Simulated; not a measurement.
Polarisabilities and homonuclear dispersion coefficients (atomic units). Calculated with a radial shooting solver on a logarithmic mesh with Libxc functionals: scalar-relativistic Kohn-Sham, LDA (Slater exchange, Perdew-Wang correlation), spin-polarised, spherical densities, finite nucleus; open shells are filled with parallel spins first (spin-orbit coupling, left out, can overturn this in heavy ions); Fermi nuclear charge, rms radius of each element as measured or else 0.836 A^(1/3) + 0.57 fm. Response by self-consistent Sternheimer equations with the Hartree and adiabatic LDA kernel, the relativistic mass of each level held fixed and spin-orbit coupling left out. For heavy and open-shell atoms this level of theory can miss by tens of per cent. "Uncoupled" leaves out the induced potential. Quadrupole and octupole values are given only where no p, d or f shell is open.

species       configuration  alpha1 (bohr^3)  alpha1, uncoupled  alpha2 (bohr^5)  alpha3 (bohr^7)     C6    C8
Ne2+           [He] 2s2 2p4           0.8725              1.085                -                -  1.108     -
Es+           [Rn] 5f11 7s1            47.07              78.89                -                -  411.5     -
Ga+           [Ar] 3d10 4s2            16.70              29.58            73.39            602.4  83.53  2172
Hg+      [Xe] 4f14 5d10 6s1            18.25              32.94            95.18            905.5  138.5  3461
O3+            [He] 2s2 2p1            1.337              2.224                -                -  1.238     -
Dy2+              [Xe] 4f10            9.250              23.29                -                -  46.05     -

Cost: 6 timed runs behind this took 0.25 to 2.6 s of wall time each (median 1.2 s), on one thread (processor not recorded).
